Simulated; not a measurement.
The gradient vanishes at this geometry of [MoH5]+.

```xyz
6

Mo     0.0000     0.0000     0.3321
H      0.0000     0.0000     1.9964
H      1.3852     0.0000    -0.5821
H      0.0000     1.3852    -0.5821
H     -1.3852     0.0000    -0.5821
H      0.0000    -1.3852    -0.5821
```
Charge +1, spin multiplicity 1.

### Question
A frequency calculation with CCSD(T)/def2-TZVP with def2 ECPs, restricted, no frozen orbitals follows. What does it show?

### Answer
Saddle of order 3, 471i, 291i, 291i cm⁻¹. Modes (cm⁻¹): 471i, 291i, 291i, 816, 991, 1012 (the lowest ones). The lowest imaginary mode moves mainly H4, H3, H6, H5. Stepping along it and relaxing lowers the energy by 1.94 kcal/mol: the bonds are kept, in a shape that is five-coordinate with largest angles of 124° and 124° (that point against this one: sorted bond angles differing by up to 23°), and the point group is then C2v (first-order saddle, 584i cm⁻¹). Further pushes lead 5.20 kcal/mol lower still, to a minimum (same bonds, five-coordinate with largest angles of 120° and 120°; Cs). Frozen orbitals beyond the core potentials: 0.
